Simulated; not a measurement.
Values are calculated unless marked as measured or tabulated.
Species: the sulfur ion S2+. Configuration: [Ne] 3s2 4f2 (not the ground configuration). Code: a radial shooting solver on a logarithmic mesh with Libxc functionals. Model: scalar-relativistic Kohn-Sham, exchange-only LDA, spin-polarised, spherical densities, point nucleus; open shells are filled with parallel spins first.

Radial electron density D(r) = 4 pi r^2 rho(r):

| r (bohr) | D(r) (e/bohr) | spin D(r) |
|---|---|---|
| 0.006139 | 1.073 | -0.000102 |
| 0.008059 | 1.732 | -0.000164 |
| 0.01058 | 2.743 | -0.000259 |
| 0.01388 | 4.237 | -0.000398 |
| 0.01808 | 6.263 | -0.000583 |
| 0.02373 | 8.982 | -0.000821 |
| 0.03115 | 12.19 | -0.00108 |
| 0.04088 | 15.39 | -0.00128 |
| 0.05324 | 17.70 | -0.00131 |
| 0.06988 | 18.28 | -0.00105 |
| 0.09172 | 16.65 | -0.000506 |
| 0.1204 | 13.76 | -0.0000400 |
| 0.1568 | 11.95 | -0.000337 |
| 0.2058 | 12.97 | -0.00192 |
| 0.2701 | 16.03 | -0.00399 |
| 0.3545 | 17.43 | -0.00422 |
| 0.4616 | 14.52 | -0.00163 |
| 0.6059 | 8.572 | 0.000340 |
| 0.7953 | 3.807 | -0.00309 |
| 1.044 | 2.130 | -0.00538 |
| 1.359 | 1.820 | 0.0145 |
| 1.784 | 1.187 | 0.0796 |
| 2.342 | 0.5484 | 0.202 |
| 3.074 | 0.4204 | 0.374 |
| 4.003 | 0.4970 | 0.495 |
| 5.254 | 0.4084 | 0.408 |
| 6.896 | 0.1738 | 0.174 |
| 9.052 | 0.03122 | 0.0312 |
| 11.79 | 0.002104 | 0.00210 |

D(r) has 3 maxima, at r = 0.0655, 0.341, 4.17 bohr, and minima at 0.164, 2.88 bohr, inside which lie 2.18, 12.21 electrons.

Timing: the run behind this took 0.07 s of wall time on one thread (processor not recorded).
